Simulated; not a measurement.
Results of a calculation; reference values are marked as such.
Question: All-electron atom: Sg3+ in [Rn] 5f14 6d2.5 7s0.5 (fractional occupations, a model configuration). Code: a radial shooting solver on a logarithmic mesh with Libxc functionals. Model: scalar-relativistic Kohn-Sham, PBE, spin-polarised, spherical densities, point nucleus; open shells are filled with parallel spins first (spin-orbit coupling, left out, can overturn this in heavy ions). Some entries of the table are withheld. Estimate them.

orbital,occ.,eigenvalue (hartree),<r> (bohr)
1s up,1,-6121.119,0.01081
1s down,1,-6121.118,0.01081
2s up,1,-1214.230,0.04540
2s down,1,-1214.227,0.04540
2p up,3,-941.7766,0.04466
2p down,3,-941.7743,0.04466
3s up,1,-320.7485,0.1180
3s down,1,-320.7478,0.1180
3p up,3,-247.5307,0.1263
3p down,3,-247.5299,0.1263
3d up,5,-198.7299,0.1159
3d down,5,-198.7283,0.1159
4s up,1,-89.26312,0.2524
4s down,1,-89.26112,0.2524
4p up,3,-65.56310,0.2796
4p down,3,-65.56126,0.2796
4d up,5,-46.96482,0.2887
4d down,5,-46.96261,0.2887
4f up,7,-28.90688,0.2762
4f down,7,-28.90484,0.2762
5s up,1,-22.46081,0.5046
5s down,1,-22.45607,0.5047
5p up,3,-14.73567,0.5795
5p down,3,-14.73168,0.5795
5d up,5,-8.16772,0.6618
5d down,5,-8.16368,0.6615
6s up,1,-4.42911,1.078
6s down,1,-4.40342,1.072
6p up,3,-2.55447,1.360
6p down,3,-2.50127,1.348
5f up,7,-2.16098,(1)
5f down,7,-2.14775,(2)
7s up,0.5,-1.14920,2.515
6d up,2.5,-1.12853,1.959
7s down,0,-1.06769,2.526
6d down,0,-1.04744,1.952

Answer: 
(1) 5f up <r> (bohr): 0.8622
(2) 5f down <r> (bohr): 0.8563

Timing: the calculation behind this took 0.43 s (wall time) on one thread (processor not recorded).
